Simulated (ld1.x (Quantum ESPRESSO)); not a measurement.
## How hard is this Cm (Z = 96) TM potential?

ld1.x (Quantum ESPRESSO) 7.5 input, shortened:

```
&input
   title='Cm', zed=96., rel=2, dft='PBE', iswitch=3,
   config='[Rn] 5f7 6d1 7s1 7p0', rel_dist='average'
 /
 &inputp
   pseudotype=2, tm=.true., lloc=-2, rcloc=3.25,
   nlcc=.true., rcore=0.85
 /
3
6S  1  0   2.00   0.00  2.10  2.10  0.0
6P  2  1   6.00   0.00  1.55  1.55  0.0
6D  3  2   1.00   0.00  3.85  3.85  0.0
 &test
   configts(1)='6s2 6p6 6d1 7s1 7p0'
 /
```

Open shells are filled in proportion to 2j + 1 (rel_dist='average').

Occupied shells without a wave of their own: 7s. They enter only through the test configuration that unscreens the potential, and ld1.x also counts them in the model core charge.

The pseudo-atom Hamiltonian at the reference potential is diagonalised in spherical Bessel functions j_l(qr) that vanish at 20 bohr, with q² up to the cutoff. All-electron valence levels (Ry): 6s -4.5672, 7s -0.7269, 6p1/2 -3.0456, 7p1/2 -0.4649, 6p3/2 -2.1719, 7p3/2 -0.3845, 6d3/2 -0.6073, 6d5/2 -0.5561.

Question: How do the lowest levels (Ry) of each channel move with the cutoff, and are there ghosts?

Answer:

```json
{"cutoff (Ry)": "8", "s #1": "-4.4128", "s #2": "-0.6395", "p1/2 #1": "-2.8157", "p1/2 #2": "-0.4192", "p3/2 #1": "-2.0689", "p3/2 #2": "-0.3661", "d3/2 #1": "-0.5916", "d3/2 #2": "-0.1505", "d5/2 #1": "-0.5468", "d5/2 #2": "-0.1446", "f #1": "-0.0788", "f #2": "0.0146", "Σ f·Δε (mRy)": "1196.7"}
{"cutoff (Ry)": "15", "s #1": "-4.5296", "s #2": "-0.6430", "p1/2 #1": "-2.8914", "p1/2 #2": "-0.4233", "p3/2 #1": "-2.1059", "p3/2 #2": "-0.3683", "d3/2 #1": "-0.6072", "d3/2 #2": "-0.1524", "d5/2 #1": "-0.5560", "d5/2 #2": "-0.1459", "f #1": "-0.0788", "f #2": "0.0146", "Σ f·Δε (mRy)": "648.5"}
{"cutoff (Ry)": "21", "s #1": "-4.5594", "s #2": "-0.6438", "p1/2 #1": "-2.9476", "p1/2 #2": "-0.4253", "p3/2 #1": "-2.1492", "p3/2 #2": "-0.3705", "d3/2 #1": "-0.6072", "d3/2 #2": "-0.1524", "d5/2 #1": "-0.5560", "d5/2 #2": "-0.1459", "f #1": "-0.0788", "f #2": "0.0146", "Σ f·Δε (mRy)": "302.6"}
{"cutoff (Ry)": "35", "s #1": "-4.5643", "s #2": "-0.6439", "p1/2 #1": "-3.0377", "p1/2 #2": "-0.4282", "p3/2 #1": "-2.1666", "p3/2 #2": "-0.3713", "d3/2 #1": "-0.6072", "d3/2 #2": "-0.1524", "d5/2 #1": "-0.5560", "d5/2 #2": "-0.1459", "f #1": "-0.0788", "f #2": "0.0146", "Σ f·Δε (mRy)": "43.0"}
{"cutoff (Ry)": "45", "s #1": "-4.5669", "s #2": "-0.6439", "p1/2 #1": "-3.0396", "p1/2 #2": "-0.4283", "p3/2 #1": "-2.1692", "p3/2 #2": "-0.3714", "d3/2 #1": "-0.6072", "d3/2 #2": "-0.1524", "d5/2 #1": "-0.5560", "d5/2 #2": "-0.1459", "f #1": "-0.0788", "f #2": "0.0146", "Σ f·Δε (mRy)": "23.4"}
{"cutoff (Ry)": "60", "s #1": "-4.5670", "s #2": "-0.6439", "p1/2 #1": "-3.0423", "p1/2 #2": "-0.4283", "p3/2 #1": "-2.1715", "p3/2 #2": "-0.3715", "d3/2 #1": "-0.6072", "d3/2 #2": "-0.1524", "d5/2 #1": "-0.5560", "d5/2 #2": "-0.1459", "f #1": "-0.0788", "f #2": "0.0146", "Σ f·Δε (mRy)": "8.6"}
{"cutoff (Ry)": "80", "s #1": "-4.5672", "s #2": "-0.6439", "p1/2 #1": "-3.0453", "p1/2 #2": "-0.4284", "p3/2 #1": "-2.1716", "p3/2 #2": "-0.3715", "d3/2 #1": "-0.6072", "d3/2 #2": "-0.1524", "d5/2 #1": "-0.5560", "d5/2 #2": "-0.1459", "f #1": "-0.0788", "f #2": "0.0146", "Σ f·Δε (mRy)": "1.7"}
{"cutoff (Ry)": "110", "s #1": "-4.5672", "s #2": "-0.6439", "p1/2 #1": "-3.0455", "p1/2 #2": "-0.4284", "p3/2 #1": "-2.1719", "p3/2 #2": "-0.3715", "d3/2 #1": "-0.6072", "d3/2 #2": "-0.1524", "d5/2 #1": "-0.5560", "d5/2 #2": "-0.1459", "f #1": "-0.0788", "f #2": "0.0146", "Σ f·Δε (mRy)": "0.4"}
{"cutoff (Ry)": "400", "s #1": "-4.5672", "s #2": "-0.6439", "p1/2 #1": "-3.0456", "p1/2 #2": "-0.4284", "p3/2 #1": "-2.1719", "p3/2 #2": "-0.3716", "d3/2 #1": "-0.6072", "d3/2 #2": "-0.1524", "d5/2 #1": "-0.5560", "d5/2 #2": "-0.1459", "f #1": "-0.0788", "f #2": "0.0146", "Σ f·Δε (mRy)": "0.0"}
```

Result: no extra level below or beside the all-electron valence levels (s, p1/2, p3/2, d3/2, d5/2, f tested); 10 mRy is reached at 60 Ry and 1 mRy at 90 Ry.

The potential misses its own reference levels by up to 1.1 eV, so it is not fit for use. ld1.x takes every shell without a wave as core, so the model core holds the 7s electrons as well and exchange and correlation see them twice. This cancels in the reference configuration, but the file is broken for other ones, and its errors say nothing about a proper core correction. Its largest configuration-test error is -2169 meV.

The calculation behind this took 3.6 s of wall time on one thread (processor not recorded).
